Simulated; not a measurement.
Reactions of `[CH3][Sn][OH]`.

Isolated molecules relaxed with PBE0-D4/def2-TZVP; ΔE leaves out vibrations. CBS: MP2 limit from def2 TZ/QZ plus the TZ coupled-cluster correction, frozen cores. This one scheme is used for every species. Double bonds are as drawn, so ΔE can hold a change between cis and trans. DFT in def2-TZVPP. def2 core potentials past Kr. For Cd, Na, Sn outer-core shells are correlated without core-valence functions, which leaves a few kJ/mol of doubt a bond. Scalar relativity is left out up to krypton. Each species was taken in one conformer, which may not be the lowest.

| reaction | CCSD(T)/CBS(def2) (kcal/mol) |
| --- | --- |
| `[CH3][Sn][OH]` + `[Na][SH]` → `[CH3][Sn][SH]` + `[OH][Na]` | 6.9 |
| `[CH3][Sn][OH]` + H₂S → `[CH3][Sn][SH]` + H₂O | ? |
| `[CH3][Sn][OH]` + H–F → `[CH3][Sn][F]` + H₂O | ? |
| `[CH3][Sn][OH]` → `[CH2]1[O][SnH2]1` | 60.2 |
| `[CH3][Sn][OH]` + `FBO[SiH3]` → `[OH][Sn][O][SiH3]` + `CBF` | 2.3 |
| `[CH3][Sn][OH]` + `[F][Zn-]1[O]C(C(F)(F)F)=CC(C(F)(F)F)=[O+]1` → `[OH][Sn-]1[O]C(C(F)(F)F)=CC(C(F)(F)F)=[O+]1` + `[CH3][Zn][F]` | -13.5 |
| `[CH3][Sn][OH]` + `CCCCCO` → `C[CH2][Sn][OH]` + `CCCCO` | ? |
| `[CH3][Sn][OH]` + `CC/C=C(\F)Cl` → `[CH3][Sn][Cl]` + `CC/C=C(/O)F` | -19.6 |
| `[CH3][Sn][OH]` + `O[SiH2]S` → `[OH][Sn][SH]` + `C[SiH2]O` | -15.0 |
| `[CH3][Sn][OH]` + `CC(C)[O][Cd][NH2]` → `CC(C)[O][Sn][OH]` + `[CH3][Cd][NH2]` | -17.8 |

Task: Fill in the missing values. (An estimate is asked.)

Result: Computed: `[CH3][Sn][OH]` + H₂S → `[CH3][Sn][SH]` + H₂O: -10.4 kcal/mol; `[CH3][Sn][OH]` + H–F → `[CH3][Sn][F]` + H₂O: -8.8 kcal/mol; `[CH3][Sn][OH]` + `CCCCCO` → `C[CH2][Sn][OH]` + `CCCCO`: +2.4 kcal/mol.

Largest T1 diagnostic: 0.019, for `[CH2]1[O][SnH2]1`.

Wall-clock times of runs on species here (2 to 18 atoms): PBE0-D4/def2-TZVPP single point (27 runs), 0.15 to 13 s each on 2 to 11 threads, plus one NVIDIA H100 GPU for 5 of the runs; PBE0-D4/def2-TZVP vibrational analysis (22 runs), 0.8 s to 3.7 min each on 2 to 11 threads, plus one NVIDIA H100 GPU for 3 of the runs. They ran on various AMD EPYC, Arm Neoverse and Intel Xeon processors (where recorded). Some hosts and some GPUs were shared with other jobs. The program was a development build.
